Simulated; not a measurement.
Th LXX, configuration [Ar] 3d3 (the NIST ground configuration).

All-electron calculation, Dirac Kohn-Sham, PBE, spin-unpolarised, spherical densities, finite nucleus; open shells fill j = l - 1/2 first; Fermi nuclear charge, rms radius 5.7848 fm. Program: a radial shooting solver on a logarithmic mesh with Libxc functionals.

Energy parts (hartree):
part                       energy
total                 -21241.9685
kinetic                26614.9478
electron-nucleus      -49977.5295
Hartree                 2377.6922
exchange-correlation    -257.0789

Orbitals (lengths in bohr, moments of r in powers of bohr; <r^-3> diverges for s and p1/2; r(90%) holds 90 % of the orbital's charge):
orbital  occ.  eigenvalue (hartree)  <1/r>  <r^-3>  r(90%)       <r^4>  small-component weight
1s1/2       2             -4230.055  117.8       -  0.0261   2.203e-07                1.21e-01
2s1/2       2             -941.4006  29.84       -  0.0917  0.00002932                2.87e-02
2p1/2       2             -916.5431  29.77       -  0.0795  0.00001680                2.88e-02
2p3/2       4             -788.8811  22.36   33100  0.0924  0.00003026                2.46e-02
3s1/2       2             -361.0199  11.48       -   0.213   0.0008718                1.08e-02
3p1/2       2             -351.0246  11.39       -   0.204   0.0007213                1.07e-02
3p3/2       4             -318.1629  9.395    9253   0.225    0.001065                9.62e-03
3d3/2       3             -304.1815  9.256    1672   0.198   0.0006256                9.39e-03
3d5/2       0             -297.0721  8.843    1307   0.203   0.0007001                9.11e-03

The highest occupied level is 3d3/2 at -8277.2 eV. Summed over all electrons, <r^2> = 0.2849 bohr^2, which gives a Langevin (diamagnetic) susceptibility term of -0.226 x 10^-6 cm^3/mol.

The run behind this took 0.06 s of wall time on one thread (processor not recorded).
